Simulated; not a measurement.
Program: an electronic-structure code. Geometries: PBE0-D4/def2-TZVP. ΔE: electronic, gas phase. CCSD(T)/CBS adds triple-zeta CCSD(T) − MP2 to the extrapolated MP2 energy (def2 sets, frozen cores). Double bonds are as drawn, so ΔE can hold a change between cis and trans. DFT in def2-TZVPP. Elements past krypton have def2 core potentials. For Sb outer-core shells are correlated without core-valence functions, which leaves a few kJ/mol of doubt a bond. One conformer a species, not always the lowest.

Consider the ligand exchange at the Si–C bond: `O/C([SiH3])=C/[SiH3]` + `[OH][SbH2]` → `[SiH3][O][SbH2]` + `O/C=C/[SiH3]`.

```
  level  ΔE (kJ/mol)
ωB97M-V       -114.9
    PBE       -102.0
```

(1) What does CCSD(T)/CBS give? (Estimate.)

Largest T1 diagnostic among the species: 0.014.

## Answers

(1) The calculation gave: -115.1 kJ/mol. The listed levels differ from it by 0.2, 13.1 kJ/mol.

From PBE to PBE0 (25 % exact exchange), in def2-TZVPP and without D4, ΔE moves by −8.4 kJ/mol. In def2-TZVPP, CCSD(T) changes the Hartree–Fock value by +29.9 kJ/mol (the triples alone add +4.9 kJ/mol) and MP2 changes it by +27.3 kJ/mol. Leaving LDA and LC-ωPBE aside and taking each functional with its dispersion term where it has one, the values, not all of them listed here, spread over 31.1 kJ/mol, from BHLYP-D4 to revPBE-D4. LDA lies +4.1 kJ/mol from PBE without D4.

CCSD(T)/CBS has its own doubt, a few kJ/mol and more with outer-core shells, so smaller differences from it don't rank the levels.

Wall times of runs on species here (5 to 13 atoms): revPBE-D4/def2-TZVPP single point (4 runs), 1 to 1.9 s each; PBE0-D4/def2-TZVPP single point (4 runs), 1.1 to 2.5 s each; wB97M-V/def2-TZVPP single point (4 runs), 4.5 to 11 s each; PBE0-D4/def2-TZVP vibrational analysis (4 runs), 27 s to 2.1 min each. They ran on 2 to 4 threads of various AMD EPYC, Arm Neoverse and Intel Xeon processors. The hosts were shared, and the program was a development build.
